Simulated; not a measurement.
Relaxation path of Si(Me)Cl3 (multiplicity 3). Level of theory: PBE0/def2-TZVP, unrestricted.

```xyz
8

C     -1.0636    -0.2069     0.0251
Si     0.8088     0.1578    -0.0136
Cl     1.7384    -1.0228    -1.4326
Cl     1.1263     2.1229    -0.5156
Cl     1.6804    -0.2351     1.7899
H     -1.2115    -1.2325     0.2919
H     -1.5540     0.3939     0.7470
H     -1.5248     0.0227    -0.8922
```
Charge 0, spin multiplicity 3.

Energy above the end point at the optimiser's evaluations (trial steps that it rejected included):

```tsv
evaluation	kcal/mol
1	80.60
3	42.82
4	34.22
6	22.36
7	19.81
9	18.28
10	16.48
12	11.48
14	4.65
15	4.15
17	2.37
18	0.57
20	0.19
22	0.06
23	0.02
25	0.00
26	0.00
28	0.00
29	0.00
31	0.00
```

Distances along the way (Å):

| evaluation | Cl5–H6 | C1–Si2 |
|---|---|---|
| 1 | 3.41 | 1.91 |
| 7 | 3.22 | 2.04 |
| 13 | 3.08 | 2.74 |
| 19 | 3.58 | 3.82 |
| 25 | 3.91 | 4.24 |
| 31 | 3.92 | 4.23 |

Outcome: it ends as separated CH3 + Cl3Si (closest contact Cl5···H6 3.9 Å), SMILES Cl[Si](Cl)Cl.[CH3]; very flat minimum (lowest mode 6 cm⁻¹; its symmetry is not resolved) (C3v). Which piece holds the spin is not read from the run. Distances between the pieces and their soft modes are only loosely converged. At this level the state lies 92.1 kcal/mol above the end found at multiplicity 1. <S²> = 2.01.
